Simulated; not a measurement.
Reactions of CH5BFGaO (`FCB[O][GaH2]`).

Computed with an electronic-structure code on PBE0-D4/def2-TZVP structures; ΔE is electronic, products minus reactants. CBS: MP2 limit from def2 TZ/QZ plus the TZ coupled-cluster correction, frozen cores. This one scheme is used for every species, atoms too. For atomizations the MP2-based limit and the directly extrapolated one differ by several kJ/mol either way, and by 10 to 25 for some Ge, Se and Sn compounds, so smaller differences from it don't rank the levels. Functionals use def2-TZVPP. Open shells (•) are unrestricted, without spin–orbit coupling. Spin–orbit coupling would lower the free atoms: a little for B, C, F, O; clearly for Ga. def2 core potentials past Kr. Bonds to Ga, I, Se are less sure, by a few kJ/mol each and by 10 to 20 or more in all where they break to atoms, as the def2 sets lack core-valence functions. Scalar relativity is left out up to krypton. One conformer a species, not always the lowest. Close contacts that the SMILES don't draw, and that count in the energies: Ga···F 2.18 Å in `FCB[O][GaH2]`; Ga···O 2.19 Å in `COB[O][GaH2]`.

```json
{"reaction": "`FCB[O][GaH2]` + HCl → `FCBCl` + `[OH][GaH2]`", "ωB97M-V (eV)": "0.96", "CCSD(T)/CBS(def2) (eV)": "0.96"}
{"reaction": "`FCB[O][GaH2]` + H–F → `FBCF` + `[OH][GaH2]`", "ωB97M-V (eV)": "0.46", "CCSD(T)/CBS(def2) (eV)": "0.52"}
{"reaction": "`FCB[O][GaH2]` → `B[O][GaH2]` + `[CH]F`", "ωB97M-V (eV)": "4.70", "CCSD(T)/CBS(def2) (eV)": "4.72"}
{"reaction": "`FCB[O][GaH2]` + CH₃OH → `COB[O][GaH2]` + `CF`", "ωB97M-V (eV)": "-1.14", "CCSD(T)/CBS(def2) (eV)": "-1.18"}
{"reaction": "`FCB[O][GaH2]` + H₂O → `OBCF` + `[OH][GaH2]`", "ωB97M-V (eV)": "0.48", "CCSD(T)/CBS(def2) (eV)": "0.52"}
{"reaction": "`FCB[O][GaH2]` → B• + C• + F• + Ga• + 5 H• + O•", "ωB97M-V (eV)": "37.27", "CCSD(T)/CBS(def2) (eV)": "37.18"}
{"reaction": "`FCB[O][GaH2]` + HI → `FCBI` + `[OH][GaH2]`", "ωB97M-V (eV)": "1.24", "CCSD(T)/CBS(def2) (eV)": "1.14"}
{"reaction": "`FCB[O][GaH2]` + H₂ → `B[O][GaH2]` + `CF`", "ωB97M-V (eV)": "0.40", "CCSD(T)/CBS(def2) (eV)": "0.38"}
{"reaction": "`FCB[O][GaH2]` + `OCC(F)(F)F` → `FC(F)(F)C[O][GaH2]` + `OBCF`", "ωB97M-V (eV)": "0.44", "CCSD(T)/CBS(def2) (eV)": "0.44"}
{"reaction": "`FCB[O][GaH2]` + `C[SeH]` → `C[Se]BCF` + `[OH][GaH2]`", "ωB97M-V (eV)": "1.08", "CCSD(T)/CBS(def2) (eV)": "0.99"}
```

Largest T1 diagnostic: 0.018, for `[CH]F`.

Wall times of runs on species here (2 to 11 atoms): PBE0-D4/def2-TZVPP single point (20 runs), 0.05 to 4.5 s each on 2 to 4 threads; B97M-V/def2-TZVPP single point (19 runs), 0.15 to 14 s each on 2 to 4 threads; wB97M-V/def2-TZVPP single point (20 runs), 0.15 to 16 s each on 2 to 4 threads; PBE0-D4/def2-TZVP relaxation (20 runs), 0.15 s to 2.8 min each on 2 to 4 threads; CCSD(T)/def2-TZVPP single point (20 runs), 0.1 s to 4.8 min each on 2 to 4 threads, plus one NVIDIA H100 GPU for one of the runs; PBE0-D4/def2-TZVP vibrational analysis (19 runs), 0.15 s to 4.6 min each on 2 to 4 threads. They ran on various AMD EPYC, Arm Neoverse and Intel Xeon processors (where recorded). Some hosts and some GPUs were shared, and the program was a development build.
